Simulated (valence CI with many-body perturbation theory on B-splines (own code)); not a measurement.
E1 transitions of Cm⁶⁵⁺

Level of theory: valence CI with perturbative core correlation (CI+MBPT): three valence electrons over a frozen Dirac-Fock core [Ar] 3d10, a basis of 11 s, 11 p, 9 d, 7 f, 5 g, 2 h, 1 i functions for each j, with the one-electron correlation potential Σ1, the two-electron term Σ2, the three-electron term Σ3, Breit, model QED; selected CI, second order for the rest (own B-spline code, finite nucleus).

No measured spectrum was set against this ion. As an estimate, large intervals hold to a few tenths of a per cent, small ones and those within an open d or f shell to about a per cent.

Lines 101 to 150 of 281 in falling wavelength, among levels below 108.58 Ry, chosen from the strongest by gf and those to the six lowest levels. Wavelengths and rates use the calculated energies. Electric multipoles are in the length gauge, E1 and E2 with the static RPA response of the core. Weak lines are less certain than strong ones. Lines between different terms over intervals too small for the method are left out, as are lines whose strength nearly cancels. The highest levels of a list are the least certain.

Levels are named by their leading jj configuration (3d3/2^4 stands for four electrons in 3d with j = 3/2), which in mixed levels can hold well under half, so a name can repeat and another be missing. Letters in brackets count levels of one name in rising energy.

| λ vac (Å) | Upper | Lower | A (s⁻¹) | log gf | Branch % |
| --- | --- | --- | --- | --- | --- |
| 38.64 | (4s 4p1/2 4f5/2) J=5/2 [b] | (4s 4p1/2 4d3/2) J=3/2 [b] | 4.55e+11 | -0.21 | 59.2 |
| 38.55 | (4s 4p1/2 4f5/2) J=3/2 | (4s 4p1/2 4d3/2) J=3/2 [b] | 1.61e+11 | -0.84 | 17.4 |
| 38.54 | (4s^2 4d5/2) J=5/2 | (4s^2 4p3/2) J=3/2 | 1.04e+12 | 0.14 | 100.0 |
| 38.35 | (4p1/2 4p3/2 4d5/2) J=5/2 [b] | (4p1/2 4p3/2^2) J=5/2 | 2.11e+11 | -0.55 | 3.7 |
| 38.33 | (4p1/2 4p3/2 4d5/2) J=7/2 [b] | (4p1/2 4p3/2^2) J=5/2 | 1.46e+12 | 0.41 | 32.9 |
| 38.31 | (4s 4p1/2 4d5/2) J=5/2 [a] | (4s 4p1/2 4p3/2) J=3/2 [a] | 9.69e+11 | 0.11 | 95.3 |
| 38.22 | (4s 4p3/2 4d5/2) J=3/2 [b] | (4s 4p3/2^2) J=1/2 | 8.90e+11 | -0.11 | 12.9 |
| 38.20 | (4s 4p3/2 4d5/2) J=5/2 [b] | (4s 4p3/2^2) J=3/2 | 1.78e+12 | 0.37 | 24.3 |
| 38.13 | (4p1/2 4p3/2 4d5/2) J=5/2 [b] | (4p1/2 4p3/2^2) J=3/2 | 1.66e+12 | 0.34 | 28.7 |
| 38.13 | (4s 4p1/2 4f5/2) J=3/2 | (4s 4p1/2 4d3/2) J=1/2 | 5.45e+11 | -0.32 | 59.1 |
| 38.12 | (4s 4p3/2 4d5/2) J=7/2 [a] | (4s 4p3/2^2) J=5/2 | 9.59e+11 | 0.22 | 53.2 |
| 38.06 | (4s^2 4f5/2) J=5/2 | (4s^2 4d3/2) J=3/2 | 5.69e+11 | -0.13 | 85.9 |
| 37.92 | (4s 4p3/2 4d5/2) J=3/2 [a] | (4s 4p3/2^2) J=5/2 | 1.83e+11 | -0.80 | 9.8 |
| 37.70 | (4p1/2 4p3/2 4d5/2) J=3/2 [b] | (4p1/2 4p3/2^2) J=5/2 | 1.14e+11 | -1.01 | 2.3 |
| 37.67 | (4s 4p1/2 4d5/2) J=5/2 [b] | (4s 4p1/2 4p3/2) J=5/2 | 1.97e+11 | -0.60 | 20.9 |
| 37.41 | (4s 4p1/2 4d5/2) J=3/2 | (4s 4p1/2 4p3/2) J=5/2 | 2.99e+10 | -1.60 | 2.0 |
| 36.86 | (4p1/2^2 4f5/2) J=5/2 | (4p1/2^2 4d3/2) J=3/2 | 7.53e+11 | -0.04 | 66.9 |
| 36.82 | (4s 4p1/2 4f5/2) J=7/2 | (4s 4p1/2 4d3/2) J=5/2 | 6.57e+11 | 0.03 | 90.8 |
| 36.80 | (4s 4p3/2 4d5/2) J=7/2 [b] | (4s 4p3/2^2) J=5/2 | 9.15e+11 | 0.17 | 14.1 |
| 36.59 | (4s 4p1/2 4f5/2) J=5/2 [a] | (4s 4p1/2 4d3/2) J=3/2 [a] | 7.33e+11 | -0.05 | 89.3 |
| 36.26 | (4s 4p1/2 4d5/2) J=5/2 [b] | (4s 4p1/2 4p3/2) J=3/2 [a] | 1.09e+10 | -1.89 | 1.2 |
| 36.12 | (4s 4p1/2 4f5/2) J=5/2 [b] | (4s 4p1/2 4d3/2) J=5/2 | 1.64e+11 | -0.72 | 21.3 |
| 36.01 | (4s 4p1/2 4d5/2) J=3/2 | (4s 4p1/2 4p3/2) J=3/2 [a] | 1.04e+11 | -1.09 | 6.8 |
| 35.07 | (4s 4p3/2 4d5/2) J=5/2 [b] | (4s 4p3/2^2) J=5/2 | 8.38e+10 | -1.03 | 1.1 |
| 30.92 | (4s^2 4f5/2) J=5/2 | (4s 4p1/2 4p3/2) J=3/2 [b] | 7.29e+10 | -1.20 | 11.0 |
| 29.68 | (4s^2 4f5/2) J=5/2 | (4s 4p1/2 4p3/2) J=5/2 | 7.40e+07 | -4.23 | 0.0 |
| 28.80 | (4s^2 4f5/2) J=5/2 | (4s 4p1/2 4p3/2) J=3/2 [a] | 2.86e+09 | -2.67 | 0.4 |
| 27.97 | (4s^2 4f7/2) J=7/2 | (4s 4p1/2 4p3/2) J=5/2 | 9.43e+08 | -3.05 | 0.2 |
| 23.03 | (4s 4p1/2 4p3/2) J=3/2 [a] | (4s^2 4p1/2) J=1/2 | 5.31e+10 | -1.77 | 89.6 |
| 22.95 | (4p1/2 4p3/2 4d5/2) J=7/2 [a] | (4s 4p1/2 4d5/2) J=5/2 [b] | 2.79e+11 | -0.75 | 6.2 |
| 22.90 | (4s 4p3/2 4d5/2) J=5/2 [a] | (4s^2 4d5/2) J=5/2 | 1.06e+12 | -0.30 | 55.3 |
| 22.73 | (4s 4p3/2^2) J=5/2 | (4s^2 4p3/2) J=3/2 | 1.71e+12 | -0.10 | 100.0 |
| 22.66 | (4p1/2 4p3/2 4d5/2) J=3/2 [a] | (4s 4p1/2 4d5/2) J=3/2 | 2.41e+12 | -0.13 | 51.1 |
| 22.59 | (4p1/2 4p3/2 4d5/2) J=7/2 [a] | (4s 4p1/2 4d5/2) J=7/2 | 2.81e+11 | -0.76 | 6.2 |
| 22.59 | (4s 4p3/2 4d5/2) J=7/2 [a] | (4s^2 4d5/2) J=5/2 | 6.05e+11 | -0.43 | 33.6 |
| 22.56 | (4p1/2 4p3/2^2) J=3/2 | (4s 4p1/2 4p3/2) J=1/2 | 3.39e+12 | 0.01 | 38.4 |
| 22.53 | (4p1/2 4p3/2 4d5/2) J=5/2 [a] | (4s 4p1/2 4d5/2) J=5/2 [b] | 1.44e+12 | -0.18 | 19.4 |
| 22.52 | (4s 4p3/2 4d5/2) J=3/2 [a] | (4s^2 4d5/2) J=5/2 | 6.52e+11 | -0.70 | 35.1 |
| 22.46 | (4p1/2 4p3/2^2) J=3/2 | (4s 4p1/2 4p3/2) J=3/2 [b] | 5.95e+11 | -0.74 | 6.8 |
| 22.40 | (4s 4d3/2^2) J=5/2 | (4s 4p1/2 4d5/2) J=5/2 [b] | 9.65e+11 | -0.36 | 7.9 |
| 22.40 | (4p1/2 4p3/2 4d5/2) J=9/2 | (4s 4p1/2 4d5/2) J=7/2 | 2.80e+12 | 0.32 | 96.8 |
| 22.38 | (4p1/2 4p3/2^2) J=5/2 | (4s 4p1/2 4p3/2) J=3/2 [b] | 3.23e+12 | 0.16 | 53.7 |
| 22.36 | (4p1/2^2 4d3/2) J=3/2 | (4s^2 4p3/2) J=3/2 | 9.33e+09 | -2.55 | 3.1 |
| 22.32 | (4p1/2 4p3/2 4d3/2) J=5/2 [a] | (4s 4p1/2 4d3/2) J=5/2 | 1.44e+12 | -0.19 | 40.9 |
| 22.20 | (4p1/2 4p3/2 4d5/2) J=7/2 [a] | (4s 4p1/2 4d5/2) J=5/2 [a] | 3.85e+12 | 0.36 | 85.2 |
| 22.19 | (4p1/2 4p3/2 4d5/2) J=5/2 [a] | (4s 4p1/2 4d5/2) J=7/2 | 5.83e+11 | -0.59 | 7.8 |
| 22.18 | (4p1/2 4p3/2 4d3/2) J=3/2 [a] | (4s 4p1/2 4d3/2) J=5/2 | 9.69e+11 | -0.54 | 19.9 |
| 22.12 | (4s 4p3/2 4d5/2) J=7/2 [b] | (4s^2 4d5/2) J=5/2 | 5.55e+12 | 0.51 | 85.6 |
| 22.10 | (4p1/2 4p3/2 4d3/2) J=3/2 [b] | (4s 4p1/2 4d3/2) J=3/2 [b] | 1.04e+12 | -0.51 | 8.6 |
| 22.06 | (4s 4d3/2^2) J=5/2 | (4s 4p1/2 4d5/2) J=7/2 | 2.49e+11 | -0.96 | 2.0 |

The run behind this took 1.9 min of wall time on one thread of AMD EPYC 7B13 (Zen 3). The host was shared, so the time is rough.
